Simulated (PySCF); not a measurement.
## Computed structure and properties of Tl(CH3)2I

System: Tl(CH3)2I (singlet); start: template (Cs). Method: PySCF 2.14.0, RKS PBE0, Tl def2-SVP with ECP60, C def2-SVP, H def2-SVP, I def2-SVP with ECP28; non-relativistic Hamiltonian with scalar-relativistic core potentials where named; density fitting; no spin-orbit coupling.

Input of the relaxation:

```python
mol = gto.M(atom='''
Tl     0.40681     0.70503     0.39463
C      2.50460     0.70552    -0.36915
H      2.49433     0.70550    -1.45915
H      3.02152     1.59566    -0.01065
H      3.02194    -0.18432    -0.01064
C     -0.64252     2.52149    -0.36919
H     -0.63739     2.51258    -1.45919
H     -1.67183     2.52410    -0.01069
H     -0.13054     3.41448    -0.01069
I     -0.88158    -1.52782    -0.54407''',
    basis={'Tl': 'def2-SVP', 'C': 'def2-SVP', 'H': 'def2-SVP', 'I': 'def2-SVP'},
    ecp={'Tl': 'def2-SVP', 'I': 'def2-SVP'},
    charge=0, spin=0)
mf = dft.RKS(mol, xc='PBE0')
mf.grids.atom_grid = (50, 194)
mf = mf.density_fit()  # fitting sets: Tl def2-universal-JKFIT, C def2-universal-JKFIT, H def2-universal-JKFIT, I def2-universal-JKFIT
mf.conv_tol = 1e-08; mf.max_cycle = 55
mf.kernel(dm0)  # dm0: converged density of the start geometry
# quasi-Newton relaxation in Cartesian coordinates to a largest gradient under 0.00045 Eh/bohr, steps kept in the point group
```

Run from Python with OMP_NUM_THREADS=2; the lines above give its settings. Where DIIS fails, smearing, a level shift and second-order steps follow.
It took 2.6 min on 2 threads of Arm Neoverse V1, on a shared host, from the converged density of the start.

Course of the relaxation:

| step | energy above end (eV) | largest force component within the symmetry (eV/Å) |
| --- | --- | --- |
| 0 | 0.8521 | 1.801 |
| 1 | 0.4761 | 1.140 |
| 2 | 0.2776 | 0.323 |
| 3 | 0.2048 | 0.277 |
| 4 | 0.1238 | 0.314 |
| 5 | 0.0700 | 0.328 |
| 6 | 0.0304 | 0.222 |
| 7 | 0.0124 | 0.236 |
| 18 | -0.0008 | 0.021 |
| 19 | -0.0005 | 0.019 |
| 20 | -0.0004 | 0.018 |
| 21 | -0.0003 | 0.015 |
| 22 | -0.0001 | 0.008 |
| 23 | 0.0000 | 0.004 |
(The steps between are left out.)

Relaxed geometry (Cs):

```xyz
10

Tl    0.6354    1.1011   -0.3401
C     2.7420    0.5401   -0.4299
H     3.0776    0.6241   -1.4730
H     3.3330    1.2148    0.2037
H     2.8253   -0.4973   -0.0856
C    -0.9045    2.6443   -0.4300
H    -0.9997    2.9768   -1.4730
H    -1.8444    2.1972   -0.0857
H    -0.6161    3.4935    0.2037
I    -0.7631   -1.3225    0.0612
```

```
     contact      Å
Tl1–C2 (CH3)  2.182
Tl1–C6 (CH3)  2.182
 Tl1–I10 (I)  2.827
```

On the finer grid (75, 302):

- HOMO: -6.49 eV
- LUMO: -1.38 eV
- Dipole about the centre of mass: 5.09 D
- Set of Mulliken populations of Tl1 outside the core potential: s 3.36, p 7.12, d 10.11
- D3(BJ) dispersion energy (not in the energies): -0.195 eV

```tsv
atom	Mulliken (e)	Löwdin (e)	spin (e)
Tl1	0.42	0.29	0.00
C2	-0.30	-0.22	0.00
H3	0.09	0.05	0.00
H4	0.09	0.05	0.00
H5	0.11	0.06	0.00
C6	-0.30	-0.22	0.00
H7	0.09	0.05	0.00
H8	0.11	0.06	0.00
H9	0.09	0.05	0.00
I10	-0.37	-0.17	0.00
```

No frequency check is given for this geometry.

Taking off one CH3 (charge -1, singlet; the rest: singlet) in vacuum, both parts rigid, costs 11.42 eV; the small basis without counterpoise inflates it. Most of it is the attraction of opposite charges; other ways to part are cheaper, and one spin state was tried for the rest.

Rigid scan of CH3 along the line from its metal:

(distance to C2 (Å), energy (eV)): (1.88, 0.867), (1.98, 0.330), (2.08, 0.072), (2.18, 0.000), (2.28, 0.053), (2.38, 0.186), (2.58, 0.585), (2.88, 1.285), (3.28, 2.136), (3.78, 2.930)

Taking off one I (charge -1, singlet; the rest: singlet) in vacuum, both parts rigid, costs 6.13 eV; the small basis without counterpoise inflates it. Most of it is the attraction of opposite charges; other ways to part are cheaper, and one spin state was tried for the rest.

Rigid scan of I along the line from its metal:

distance to I10 (Å), energy (eV) and a bar:
```
     2.53      0.472 #######
     2.63      0.183 ###
     2.73      0.043 #
     2.83      0.000 
     2.93      0.030 
     3.03      0.110 ##
     3.23      0.355 #####
     3.53      0.807 ############
     3.93      1.392 #####################
     4.43      1.990 ##############################
```

One start shape was tried, so this needn't be the lowest isomer.
